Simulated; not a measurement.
Reactions of C2H8GeSe (`[CH3][GeH2][Se]C`).

Program: an electronic-structure code. Geometries: PBE0-D4/def2-TZVP. ΔE: electronic, gas phase. CBS: MP2 limit from def2 TZ/QZ plus the TZ coupled-cluster correction, frozen cores. This one scheme is used for every species. Elements past krypton have def2 core potentials. For Br, Ge, In, Se outer-core shells are correlated without core-valence functions, which leaves a few kJ/mol of doubt a bond. Scalar relativity is left out up to krypton. Each species was taken in one conformer, which may not be the lowest.

Q: Order these by ΔE at CCSD(T)/CBS, lowest first. (Best estimate.)
A. `[CH3][GeH2][Se]C` + `CBr` → `C[SeH]` + `[CH3][GeH2][CH2]Br`
B. `[CH3][GeH2][Se]C` + `C=[N][InH2]` → `C=[N][GeH2][CH3]` + `C[Se][InH2]`
C. `[CH3][GeH2][Se]C` + `[Cl][Al]([Cl])[Br]` → `[CH3][GeH2][Br]` + `C[Se][Al]([Cl])[Cl]`
D. `[CH3][GeH2][Se]C` + `B[SeH]` → `B[Se]C` + `C[Se][GeH3]`
E. `[CH3][GeH2][Se]C` + HCl → `[CH3][GeH2][Cl]` + `C[SeH]`
F. `[CH3][GeH2][Se]C` → dimethyl selenide + `[GeH2]`
G. `[CH3][GeH2][Se]C` + H₂Se → `[CH3][GeH2][SeH]` + `C[SeH]`

A: B (-64.0 kJ/mol), E (-15.9 kJ/mol), G (+0.2 kJ/mol), C (+10.8 kJ/mol), D (+35.3 kJ/mol), A (+74.1 kJ/mol), F (+261.6 kJ/mol).

Largest T1 diagnostic: 0.015, for `C=[N][InH2]`.

Wall-clock times of runs on species here: PBE0-D4/def2-TZVP vibrational analysis (17 runs), 1.5 s to 7.5 min each. They ran on 2 to 4 threads of various AMD EPYC and Arm Neoverse processors (where recorded). Some shared hosts; development build.
